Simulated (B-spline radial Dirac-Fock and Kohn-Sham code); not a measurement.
The computed values come from a B-spline atomic structure program: multi-electron Dirac-Fock with separately optimised hole states, Breit and Lamb-shift corrections added in first order. Free atoms and ions in their tabulated ground configurations, energies from the vacuum level.

Question: Order these levels by binding energy, lowest first.
A. Np 4d5/2
B. Md⁺ 5s
C. Fl 5p3/2
D. Rh⁵⁺ 3s
E. Cm⁷⁺ 4f7/2
F. Nb⁴⁺ 3p3/2

Answer: F (422.8 eV), B (486.5 eV), C (527.3 eV), E (581.2 eV), D (718.8 eV), A (780.9 eV).

Question: Order these levels by binding energy, lowest first.
A. Pa⁷⁺ 4f7/2
B. Sn⁶⁺ 4s
C. Np³⁺ 5p3/2
D. Si⁺ 2s
E. Bh⁶⁺ 5d3/2
F. Er⁵⁺ 4d5/2

Answer: D (172.5 eV), B (240.5 eV), C (246.9 eV), F (254.1 eV), E (312.4 eV), A (454.8 eV).
